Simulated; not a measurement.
Task: Fm LXXX, configuration [Ar] 3d3 (the NIST ground configuration). Method: non-relativistic Kohn-Sham, PBE, spin-polarised, spherical densities, point nucleus; open shells are filled with parallel spins first (spin-orbit coupling, left out, can overturn this in heavy ions); relativity is left out, which matters for an element this heavy; computed with a radial shooting solver on a logarithmic mesh with Libxc functionals. Some entries of the table are withheld. Estimate them.

| orbital | occ. | eigenvalue (hartree) | r(max) (bohr) |
|---|---|---|---|
| 1s up | 1 | -4632.641 | 0.01004 |
| 1s down | 1 | -4632.627 | 0.01004 |
| 2s up | 1 | -1010.075 | 0.05400 |
| 2s down | 1 | -1009.053 | 0.05397 |
| 2p up | 3 | -989.1885 | 0.04174 |
| 2p down | 3 | -988.4612 | 0.04172 |
| 3s up | 1 | -408.4723 | 0.1409 |
| 3s down | 1 | -407.6803 | 0.1410 |
| 3p up | 3 | -399.7258 | 0.1312 |
| 3p down | 3 | -398.8235 | 0.1314 |
| 3d up | 3 | -385.3439 | (1) |
| 3d down | 0 | -384.0885 | (2) |
| 4s up | 0 | -219.2348 | 0.2759 |
| 4s down | 0 | -218.9518 | 0.2762 |
| 4p up | 0 | -215.2491 | 0.2685 |
| 4p down | 0 | -214.9359 | 0.2688 |

Result: 
(1) 3d up r(max) (bohr): 0.1009
(2) 3d down r(max) (bohr): 0.1010

Run time: the calculation behind this took 0.09 s of wall time on one thread (processor not recorded).
